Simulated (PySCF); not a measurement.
## A single-point calculation

[Bi(CH3)3]2+ (singlet). PySCF 2.14.0, RKS CAM-B3LYP, Bi def2-SVP with ECP60, C def2-SVP, H def2-SVP; non-relativistic Hamiltonian with scalar-relativistic core potentials where named; density fitting; no spin-orbit coupling. Purpose: singlet excitations, Tamm-Dancoff CAM-B3LYP.

```python
mol = gto.M(atom='''
Bi     0.00000     0.00000     0.00144
C      2.27847     0.00191    -0.02627
H      2.52971    -0.24641    -1.07432
H      2.59334     1.01391     0.26686
H      2.58169    -0.79639     0.67072
C     -1.14089     1.97226    -0.02627
H     -1.05146     2.31399    -1.07431
H     -2.17474     1.73894     0.26687
H     -0.60115     2.63401     0.67072
C     -1.13758    -1.97417    -0.02626
H     -1.47825    -2.06759    -1.07431
H     -0.41859    -2.75285     0.26688
H     -1.98054    -1.83761     0.67073''',
    basis={'Bi': 'def2-SVP', 'C': 'def2-SVP', 'H': 'def2-SVP'},
    ecp={'Bi': 'def2-SVP'},
    charge=2, spin=0)
mf = dft.RKS(mol, xc='CAMB3LYP')
mf.grids.atom_grid = (50, 194)
mf = mf.density_fit()  # fitting sets: Bi def2-universal-JKFIT, C def2-universal-JKFIT, H def2-universal-JKFIT
mf.conv_tol = 1e-08; mf.max_cycle = 55
mf.kernel(dm0)  # dm0: converged density of the relaxed state
td = mf.TDA(); td.nstates = 8; td.kernel()
```

Run from Python with OMP_NUM_THREADS=2; the lines above give its settings. Where DIIS fails, smearing, a level shift and second-order steps follow.
It took 83 s on 2 threads of Arm Neoverse V2, on a shared host, from an already converged density.

(1) Where do the frontier levels lie, over both spins?

(2) What does the SCF print?

(3) What are the Mulliken charges and spins?

(4) Which singlet excitations follow (Tamm-Dancoff, 8 states)?

The geometry was relaxed with B3LYP (Bi def2-SVP with ECP60, C def2-SVP, H def2-SVP).

Answers

(1) HOMO -20.36 eV, LUMO -13.54 eV. 

(2) 
```
init E= -333.360501780056
cycle= 1 E= -333.362042478338  delta_E= -0.00154  |g|= 0.0104  |ddm|= 0.129
cycle= 2 E= -333.362120459647  delta_E= -7.8e-05  |g|= 0.00313  |ddm|= 0.0263
cycle= 3 E= -333.362126714231  delta_E= -6.25e-06  |g|= 0.00141  |ddm|= 0.00897
cycle= 4 E= -333.362127636082  delta_E= -9.22e-07  |g|= 0.000157  |ddm|= 0.00297
cycle= 5 E= -333.362127659165  delta_E= -2.31e-08  |g|= 5.91e-05  |ddm|= 0.00038
cycle= 6 E= -333.362127661447  delta_E= -2.28e-09  |g|= 2.66e-05  |ddm|= 0.00014
Extra cycle  E= -333.362127661434  delta_E= 1.25e-11  |g|= 2.92e-05  |ddm|= 6.4e-05
converged SCF energy = -333.362127661434
```

(3) 
| atom | charge (e) | spin (e) |
| --- | --- | --- |
| Bi1 | 1.025 | 0.000 |
| C2 | -0.243 | 0.000 |
| H3 | 0.190 | 0.000 |
| H4 | 0.188 | 0.000 |
| H5 | 0.190 | 0.000 |
| C6 | -0.243 | 0.000 |
| H7 | 0.190 | 0.000 |
| H8 | 0.188 | 0.000 |
| H9 | 0.190 | 0.000 |
| C10 | -0.243 | 0.000 |
| H11 | 0.190 | 0.000 |
| H12 | 0.188 | 0.000 |
| H13 | 0.190 | 0.000 |

(4) 
| state | eV | oscillator strength |
| --- | --- | --- |
| 1 | 3.16 | 0.0000 |
| 2 | 3.16 | 0.0000 |
| 3 | 5.97 | 0.0623 |
| 4 | 5.97 | 0.0623 |
| 5 | 6.22 | 0.0009 |
| 6 | 6.49 | 0.0000 |
| 7 | 6.49 | 0.0000 |
| 8 | 6.74 | 0.0020 |
